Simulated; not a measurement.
Th30+, 60 electrons, occupied as [Kr] 4d10 4f14.

All-electron calculation, non-relativistic Kohn-Sham, BLYP, spin-polarised, spherical densities, point nucleus; relativity is left out, which matters for an element this heavy. Program: a radial shooting solver on a logarithmic mesh with Libxc functionals.

Energy parts (eV):
part                       energy
total                  -652244.69
kinetic                 652156.80
electron-nucleus      -1495610.46
Hartree                 201807.47
exchange-correlation    -10598.50

Orbitals (lengths in bohr, moments of r in powers of bohr; <r^-3> diverges for s and p1/2; r(max) is where P^2 peaks; r(90%) holds 90 % of the orbital's charge):
1s: occ. 2; eigenvalue (eV) -96820.57; <r^4> 3.581e-07; r(max) 0.01116; r(90%) 0.0299
2s: occ. 2; eigenvalue (eV) -17395.92; <r^4> 0.00005618; r(max) 0.06039; r(90%) 0.108
2p: occ. 6; eigenvalue (eV) -16847.83; <r^-3> 26290; <r^4> 0.00003485; r(max) 0.04675; r(90%) 0.0956
3s: occ. 2; eigenvalue (eV) -4948.908; <r^4> 0.001811; r(max) 0.1634; r(90%) 0.255
3p: occ. 6; eigenvalue (eV) -4682.203; <r^-3> 5938; <r^4> 0.001573; r(max) 0.1531; r(90%) 0.247
3d: occ. 10; eigenvalue (eV) -4184.750; <r^-3> 1079; <r^4> 0.001007; r(max) 0.1194; r(90%) 0.222
4s: occ. 2; eigenvalue (eV) -1809.320; <r^4> 0.03389; r(max) 0.3557; r(90%) 0.528
4p: occ. 6; eigenvalue (eV) -1686.678; <r^-3> 1556; <r^4> 0.03464; r(max) 0.3522; r(90%) 0.532
4d: occ. 10; eigenvalue (eV) -1458.696; <r^-3> 260.5; <r^4> 0.03534; r(max) 0.3393; r(90%) 0.538
4f: occ. 14; eigenvalue (eV) -1144.527; <r^-3> 67.29; <r^4> 0.03360; r(max) 0.2874; r(90%) 0.534

The highest occupied level is 4f at -1144.5 eV. Virial ratio -V/T = 2.00013. The density falls to 0.001 e/bohr^3 at r = 1.16 bohr.

The calculation behind this took 0.16 s on one thread (processor not recorded).
